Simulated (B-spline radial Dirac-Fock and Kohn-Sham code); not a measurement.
## Es²⁺ 3s: cross section and angular parameters

System: the Es²⁺ ion, configuration [Rn] 5f11; threshold 6968.9 eV (orbital energy of the model). Model: Dirac-Hartree-Slater photoionisation with a Latter tail; cross sections with all multipoles, angular parameters from the dipole term and its interference with E2. Program: a B-spline atomic structure program.

Input file task.json (cfg lists n, l and occupation; rrms is the nuclear radius in fm):

```json
{"items": [{
  "Z": 99,
  "q": 2,
  "cfg": [[1, 0, 2], [2, 0, 2], [2, 1, 6], [3, 0, 2], [3, 1, 6], [3, 2, 10], [4, 0, 2], [4, 1, 6], [4, 2, 10], [4, 3, 14], [5, 0, 2], [5, 1, 6], [5, 2, 10], [5, 3, 11], [6, 0, 2], [6, 1, 6]],
  "A": 252,
  "rrms": 5.8505,
  "do": "xps",
  "hv": [200.0, 241.0, 292.0, 296.0, 356.0, 361.0, 369.0, 416.0, 600, 631.0, 747.0, 800, 1020.0, 1100.0, 1240.0, 1430.0, 1850.0, 2000.0, 3540.0, 4000, 4620.0, 4800.0, 5414.7, 7330.0, 7500.0, 8047.8, 8970.0, 9251.7, 12000, 15000]
}]}
```

Run with: `python xray2_run.py task.json out`

For linearly polarised light dσ/dΩ = σ/(4π) [1 + β P₂(cos θ) + (δ + γ cos²θ) sin θ cos φ], with θ from the polarisation vector and φ the angle between the beam and the projection of the electron momentum on the plane normal to the polarisation.

```
hν (eV)  σ (kb)      β      γ
   7330    8.32  1.579  2.066
   7500       ?      ?      ?
 8047.8    7.36  1.615  1.639
   8970    6.34  1.649  1.273
 9251.7    6.07  1.658  1.184
  12000    4.11  1.716  0.562
  15000    2.84  1.749  0.171
```

**Question.** Give the values at 7500 eV.

**Answer.** σ = 8.08 kb, β = 1.590, γ = 1.948.

Values without a named source are computed, but for edge energies of neutral atoms, which are taken from tables.
